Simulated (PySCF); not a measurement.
Ga2(mu-NH2)2(Me)4 (C₄H₁₆Ga₂N₂), SMILES [CH3][Ga]([CH3])[NH2].[CH3][Ga]([CH3])[NH2] (of the two monomers; the molecule is their bridged dimer), neutral, multiplicity 1.

Geometry: PBE0-D3(BJ)/def2-SVP. The isomer is the one that the SMILES or the coordinates give; other isomers of the formula were not compared. The values are those of a single conformer.

Two levels are set side by side: PBE/def2-SVP (PySCF) and ωB97X/def2-SVP (PySCF). Same geometry, gas phase. Differences are taken from unrounded values.

```json
[
 {"quantity": "orbital gap (eV)", "ωB97X": "12.32"},
 {"quantity": "highest occupied level (eV)", "ωB97X": "-9.53"},
 {"quantity": "lowest empty level (eV)", "ωB97X": "2.79"},
 {"quantity": "mean polarisability (bohr³)", "ωB97X": "103.9"}
]
```

What does PBE give, and how far is it from ωB97X? (The exact figures need the calculation; the answer reports its results.)


```json
[
 {"quantity": "orbital gap (eV)", "PBE": "5.85", "PBE minus ωB97X": "-6.47"},
 {"quantity": "highest occupied level (eV)", "PBE": "-5.84", "PBE minus ωB97X": "3.69"},
 {"quantity": "lowest empty level (eV)", "PBE": "0.02", "PBE minus ωB97X": "-2.78"},
 {"quantity": "mean polarisability (bohr³)", "PBE": "110.3", "PBE minus ωB97X": "6.4"}
]
```

PBE's occupied levels lie high since its potential decays too fast outside the molecule; exact exchange lowers them and widens the gap. PBE's more diffuse valence density responds more strongly to a field. Differences between two approximate levels are no errors against the true value.

Rough cost on one machine, each run with all the roots and properties that it gave: ωB97X against PBE within a factor of 2.
